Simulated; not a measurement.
The thorium ion Th41+, configuration [Kr] 4d10 4f3.

All-electron calculation, Dirac Kohn-Sham, PBE, spin-unpolarised, spherical densities, finite nucleus; open shells fill j = l - 1/2 first; Fermi nuclear charge, rms radius 5.7848 fm. Program: a radial shooting solver on a logarithmic mesh with Libxc functionals.

Energy parts (eV):
part                       energy
total                  -694331.67
kinetic                 844962.34
electron-nucleus      -1698298.32
Hartree                 169606.30
exchange-correlation    -10602.00

Orbitals (lengths in bohr, moments of r in powers of bohr; r(max) is where P^2 peaks):
| orbital | occ. | eigenvalue (eV) | r(max) |
|---|---|---|---|
| 1s1/2 | 2 | -111368.7 | 0.008453 |
| 2s1/2 | 2 | -22016.66 | 0.05021 |
| 2p1/2 | 2 | -21294.77 | 0.03601 |
| 2p3/2 | 4 | -17861.93 | 0.04469 |
| 3s1/2 | 2 | -6771.819 | 0.1413 |
| 3p1/2 | 2 | -6443.254 | 0.1309 |
| 3p3/2 | 4 | -5647.976 | 0.1480 |
| 3d3/2 | 4 | -5121.278 | 0.1141 |
| 3d5/2 | 6 | -4957.844 | 0.1186 |
| 4s1/2 | 2 | -2812.691 | 0.3071 |
| 4p1/2 | 2 | -2665.207 | 0.3022 |
| 4p3/2 | 4 | -2429.096 | 0.3317 |
| 4d3/2 | 4 | -2194.644 | 0.3163 |
| 4d5/2 | 6 | -2147.618 | 0.3244 |
| 4f5/2 | 3 | -1858.425 | 0.2666 |
| 4f7/2 | 0 | -1844.659 | 0.2698 |

The highest occupied level is 4f5/2 at -1858.4 eV. Summed over all electrons, <r^2> = 3.080 bohr^2, which gives a Langevin (diamagnetic) susceptibility term of -2.44 x 10^-6 cm^3/mol. For comparison, the ionisation energy in NIST's Atomic Spectra Database is 1910 eV (theoretical). In exact Kohn-Sham theory the highest level is minus the ionisation energy, but local and semilocal functionals leave it too shallow, through self-interaction and a potential that decays too fast; potentials with the right tail come closer. The electron density at the nucleus is 5.21e+06 e/bohr^3.

Beside tabulated values, note that spin-unpolarised runs miss the spin-polarisation part of the exchange energy of open shells.

The calculation behind this needed 0.1 s (wall time) on one thread (processor not recorded).
